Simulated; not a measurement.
Reactions of CH₅BS, SMILES `BSC`.

Isolated molecules relaxed with PBE0-D4/def2-TZVP; ΔE leaves out vibrations. CCSD(T)/CBS is the MP2 limit (def2-TZVPP, def2-QZVPP) plus CCSD(T) − MP2 in def2-TZVPP, frozen cores. This one scheme is used for every species, atoms too. Functionals use def2-TZVPP. B3LYP here is the variant with VWN-RPA as its local correlation; programs differ in this. No spin–orbit coupling; open shells (•) take unrestricted orbitals. Spin–orbit coupling would lower the free atoms: a little for B, C, S. Elements past krypton have def2 core potentials. For Ge, Sn, Te outer-core shells are correlated without core-valence functions, so the limit isn't a true one: a few kJ/mol of doubt a bond, and 10 to 20 or more in all where bonds break to atoms. Scalar relativity is left out up to krypton. One conformer a species, not always the lowest. Close contacts that the SMILES don't draw, and that count in the energies: H···Al 1.96 Å in `O[Si]1(F)[AlH][SiH2]1`; H···Al 1.93 Å in `F[SiH]1[AlH][SiH2]1`.

```csv
reaction,B3LYP-D4 (eV),B2PLYP (eV),PBE0-D4 (eV),CCSD(T)/CBS(def2) (eV)
`BSC` + `C=C[CH2][SnH2][F]` → `B[CH2][SnH2][F]` + `C=CSC`,0.79,0.79,0.78,0.78
`BSC` → `CBS`,-0.54,-0.54,-0.56,-0.54
`BSC` + `O[Si]1(F)[AlH][SiH2]1` → `CSBO` + `F[SiH]1[AlH][SiH2]1`,-0.18,-0.19,-0.23,-0.18
`BSC` + `C=NO` → `C/C=N/O` + `BS`,-0.25,-0.27,-0.26,-0.25
`BSC` + `CN[SiH2][SiH3]` → `BN(C)[SiH2][SiH3]` + CH₃SH,-0.45,-0.44,-0.40,-0.48
`BSC` → B• + C• + 5 H• + S•,29.16,28.83,29.22,28.98
`BSC` + `NB(F)[TeH]` → `CSB[TeH]` + `NBF`,-0.23,-0.24,-0.24,-0.25
`BSC` + `FC#C[CH2][GeH3]` → `BCC#CF` + `C[S][GeH3]`,0.50,0.52,0.52,0.52
`BSC` + `C=CCC(F)Cl` → `BCC(F)Cl` + `C=CSC`,1.03,1.05,1.05,1.07
`BSC` → `BCS`,1.13,1.14,1.15,1.12
```

Largest T1 diagnostic: 0.016, for `F[SiH]1[AlH][SiH2]1`.

Wall-clock times of runs on species here (5 to 15 atoms): PBE0-D4/def2-TZVPP single point (23 runs), 0.35 to 4.6 s each; MP2/def2-QZVPP single point (19 runs), 8 to 40 s each; CCSD(T)/def2-TZVPP single point (23 runs), 1.4 s to 18 min each; PBE0-D4/def2-TZVP vibrational analysis (20 runs), 7.5 s to 4.5 min each. They ran on 2 to 4 threads of various AMD EPYC, Arm Neoverse and Intel Xeon processors (where recorded). Some hosts were shared, and the program was a development build.
